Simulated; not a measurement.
`B[Si](B)(C)[SiH3]` + `CCN` → `BNCC` + `B[SiH](C)[SiH3]`  (cleavage of the B–Si bond)

Calculated with an electronic-structure code (gas phase, PBE0-D4/def2-TZVP geometries, no zero-point term in ΔE). CBS: MP2 limit from def2 TZ/QZ plus the TZ coupled-cluster correction, frozen cores. Functionals use def2-TZVPP. One conformer a species, not always the lowest. Close contacts that the SMILES don't draw, and that count in the energies: H···B 1.31 Å in `B[Si](B)(C)[SiH3]`.

CCSD(T)/CBS gives -1.43 eV.

Q: Another level gave -1.71 eV. Which?
A. ωB97M-V/def2-TZVPP
B. CAM-B3LYP/def2-TZVPP
C. CAM-B3LYP-D4/def2-TZVPP
D. BLYP-D4/def2-TZVPP

A: C. CAM-B3LYP-D4 -1.71, BLYP-D4 -1.48, CAM-B3LYP -1.75, ωB97M-V -1.40 eV.

Largest T1 diagnostic among the species: 0.013.

From BLYP to BHLYP (50 % exact exchange), in def2-TZVPP and without D4, ΔE moves by −0.37 eV. The D4 term adds +0.09 eV with B3LYP and +0.04 eV with PBE0; it sums over pairs of atoms, weighted by their polarisabilities, and B3LYP, whose exchange is more repulsive, gets the larger term. Leaving LDA and LC-ωPBE aside and taking each functional with its dispersion term where it has one, the values, not all of them listed here, spread over 0.99 eV, from BHLYP-D4 to PBE-D4. LDA lies +0.37 eV from PBE without D4.

B3LYP here is the variant with VWN-RPA as its local correlation; programs differ in this.

CCSD(T)/CBS has its own doubt, a few kJ/mol and more with outer-core shells, so smaller differences from it don't rank the levels.

Wall-clock times of runs on species here (10 to 15 atoms): BLYP-D4/def2-TZVPP single point (4 runs), 0.95 to 2.8 s each; PBE0-D4/def2-TZVPP single point (4 runs), 1.2 to 4.8 s each; B97M-V/def2-TZVPP single point (4 runs), 3.3 to 12 s each; PBE0-D4/def2-TZVP vibrational analysis (4 runs), 47 s to 3.2 min each. They ran on 2 to 4 threads of Arm Neoverse V1 (where recorded). Some hosts were shared with other jobs. The program was a development build.
